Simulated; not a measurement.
Reactions of `CCCCCCCC(C)=O`.

Calculated with an electronic-structure code (gas phase, PBE0-D4/def2-TZVP geometries, no zero-point term in ΔE). CCSD(T)/CBS adds triple-zeta CCSD(T) − MP2 to the extrapolated MP2 energy (def2 sets, frozen cores). This one scheme is used for every species. For Br outer-core shells are correlated without core-valence functions, which leaves a few kJ/mol of doubt a bond. Scalar relativity is left out up to krypton. Each species was taken in one conformer, which may not be the lowest.

```json
{"reaction": "`CCCCCCCC(C)=O` + NH₃ → `CCCCCCN` + `CC(C)=O`", "CCSD(T)/CBS(def2) (kcal/mol)": "8.9"}
{"reaction": "`CCCCCCCC(C)=O` + H₂ → `CCCCC(C)=O` + `CCC`", "CCSD(T)/CBS(def2) (kcal/mol)": "?"}
{"reaction": "`CCCCCCCC(C)=O` + H₂O → `CCCCCCCO` + `CC=O`", "CCSD(T)/CBS(def2) (kcal/mol)": "18.9"}
{"reaction": "`CCCCCCCC(C)=O` + `C=C(C)C` → `CC(=O)CCC=C(C)C` + `CCCCC`", "CCSD(T)/CBS(def2) (kcal/mol)": "?"}
{"reaction": "`CCCCCCCC(C)=O` + `CBr` → `CCCCBr` + `CCCCC(C)=O`", "CCSD(T)/CBS(def2) (kcal/mol)": "-3.6"}
{"reaction": "`CCCCCCCC(C)=O` + H₂ → `CCC(C)=O` + `CCCCC`", "CCSD(T)/CBS(def2) (kcal/mol)": "-14.5"}
{"reaction": "`CCCCCCCC(C)=O` + CH₃NH₂ → `CCCNC` + `CCCCC(C)=O`", "CCSD(T)/CBS(def2) (kcal/mol)": "4.3"}
{"reaction": "`CCCCCCCC(C)=O` + HCl → `CC(=O)Cl` + `CCCCCCC`", "CCSD(T)/CBS(def2) (kcal/mol)": "-0.5"}
{"reaction": "`CCCCCCCC(C)=O` + H₂ → `CCCC` + `CCCC(C)=O`", "CCSD(T)/CBS(def2) (kcal/mol)": "-14.2"}
{"reaction": "`CCCCCCCC(C)=O` + H₂ → `CC(C)=O` + `CCCCCC`", "CCSD(T)/CBS(def2) (kcal/mol)": "?"}
```

(1) Fill in the missing values. (Estimate.)

Largest T1 diagnostic: 0.014, for `CC(=O)Cl`.

Answers

(1) Computed: `CCCCCCCC(C)=O` + H₂ → `CCCCC(C)=O` + `CCC`: -15.1 kcal/mol; `CCCCCCCC(C)=O` + `C=C(C)C` → `CC(=O)CCC=C(C)C` + `CCCCC`: -1.3 kcal/mol; `CCCCCCCC(C)=O` + H₂ → `CC(C)=O` + `CCCCCC`: -13.6 kcal/mol.

Wall-clock times of runs on species here (2 to 28 atoms): PBE0-D4/def2-TZVP relaxation (24 runs), 0.15 to 79 s each on 2 to 4 threads, plus one NVIDIA H100 GPU for 10 of the runs; PBE0-D4/def2-TZVP vibrational analysis (15 runs), 0.15 s to 3.1 min each on 2 to 4 threads, plus one NVIDIA H100 GPU for one of the runs. They ran on various AMD EPYC, Arm Neoverse and Intel Xeon processors (where recorded). Some hosts and some GPUs were shared with other jobs. The program was a development build.
